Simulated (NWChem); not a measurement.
|  | SMILES | formula | geometry optimised at |
|---|---|---|---|
| A | [OH2]->[Cu][I] | CuH2OI | PBE0/def2-SVP |
| B | CB(O)O | CH5BO2 | PBE0/def2-SVP |
| C | [Ga]([CH3])([OH])[OH] | CH5GaO2 | PBE0/def2-SVP |
| D | CC(=O)C=C(C)O | C5H8O2 | PBE0/def2-SVP |

**Question.** Rank by vertical ionisation energy (ΔSCF), lowest first, as NWChem gives it at PBE/def2-SVP; def2 core potentials past Kr. Flexible species stand in one conformer each, which need not be the lowest.

**Answer.** A (7.91 eV), D (8.49 eV), C (9.97 eV), B (10.69 eV)
